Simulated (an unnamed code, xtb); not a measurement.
PBE-D3(BJ) against B3LYP (VWN5)-D3(BJ) for C2H5ClSi2 (SMILES [SiH3][SiH2]C#CCl), multiplicity 1. Each level is taken at its own relaxed geometries (xtb for GFN2-xTB; the unnamed code for the rest; where no basis is named, def2-TZVP; DFT functionals carry a dispersion term only where D3 is named).

The structure compared is the lowest at B3LYP (VWN5)-D3(BJ) among those that both levels reach and that pass the checks made (modes over 15 cm⁻¹, clear bonding, no singlet with degenerate open orbitals and, where defined, T1 under 0.022 for singlets or 0.03 for open shells and <S²> within 0.1 of the pure value). Its geometry at B3LYP (VWN5)-D3(BJ):

```xyz
10

Si    -1.5851    -0.0031     0.8940
Si     0.7540     0.0138     0.7126
C      1.2066    -0.0016    -1.0519
C      1.4496    -0.0127    -2.2367
Cl     1.7878    -0.0272    -3.8347
H     -2.1516     1.1932     0.2256
H     -2.1321    -1.2214     0.2496
H     -1.9875     0.0080     2.3226
H      1.3389    -1.1779     1.3724
H      1.3194     1.2289     1.3464
```
Charge 0, spin multiplicity 1.

```
quantity                                                                                                                                              GFN2-xTB  PBE-D3(BJ)  B3LYP (VWN5)-D3(BJ)  PBE-D3(BJ) − B3LYP (VWN5)-D3(BJ)
----------------------------------------------------------------------------------------------------------------------------------------------------  --------  ----------  -------------------  --------------------------------
lost Si–Si, Si–H, Si–H, Si–H …; formed Si–C, Si–Cl, Si–C, C–H … (bonds: 1 Cl–Si, 3 C–H, 3 C–Si, 2 H–Si) (Cs) above [SiH3][SiH2]C#CCl (Cs) (kcal/mol)         -        -2.5                  0.7                              -3.2
mean Cl–C bond (Å)                                                                                                                                       1.639       1.630                1.633                            -0.003
mean C–C bond (Å)                                                                                                                                        1.206       1.223                1.210                            +0.014
mean C–Si bond (Å)                                                                                                                                       1.851       1.821                1.822                             0.000
mean Si–H bond (Å)                                                                                                                                       1.467       1.496                1.483                            +0.013
mean Si–Si bond (Å)                                                                                                                                      2.312       2.349                2.346                            +0.003
highest mode (cm⁻¹)                                                                                                                                       2261        2175                 2238                               -63
harmonic zero-point energy (kcal/mol)                                                                                                                    31.24       31.92                33.06                             -1.14
```

Rows whose sign PBE-D3(BJ) reverses: lost Si–Si, Si–H, Si–H, Si–H …; formed Si–C, Si–Cl, Si–C, C–H … (bonds: 1 Cl–Si, 3 C–H, 3 C–Si, 2 H–Si) (Cs) above [SiH3][SiH2]C#CCl (Cs).

The isomer in the first row is CH3–SiH2–C≡Si–Cl (SMILES C[SiH2]C#[Si]Cl); the row gives its energy relative to [SiH3][SiH2]C#CCl.

A dash: that level gave no like point that passes the checks.

Energy differences are electronic, without zero-point terms. The ab initio and DFT runs are restricted. Only some starts were tried; other isomers or loose complexes may lie lower. Modes are matched by rank, not by symmetry. 

B3LYP (VWN5)-D3(BJ) is itself an approximate functional, so these are differences between two approximations. Differences are taken before rounding.
Bonds are judged by distance (1.2 times the sum of covalent radii, 1.32 for bridging hydrogen, 1.5 where pieces are held stiffly; atoms across a flat four-ring of two O, N, S or halogen bridges, and doubly bridged s-block atoms, are not joined).
